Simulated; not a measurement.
Input:

Input:
```yaml
crystal:
  periodic: [false, false, false]
  atoms:
    - {symbol: C, position_ang: [-0.00000000, -0.00000000, 0.00000000]}
    - {symbol: H, position_ang: [1.07877132, 0.00818296, 0.01706258]}
    - {symbol: H, position_ang: [-0.54598586, 0.92977198, -0.03910430]}
    - {symbol: H, position_ang: [-0.53278545, -0.93795494, 0.02204172]}
basis:
  gaussian:
    orbitals: def2-TZVPD
hamiltonian:
  xc: {name: B97M-V}
magnetization: {spin_polarized: true, initial_magnetization: 1}
output: {forces: true}
```

**Question.** Predict the final energy.

**Answer.** -39.85014 Eh (B97M-V/def2-TZVPD). The basis has 64 functions.
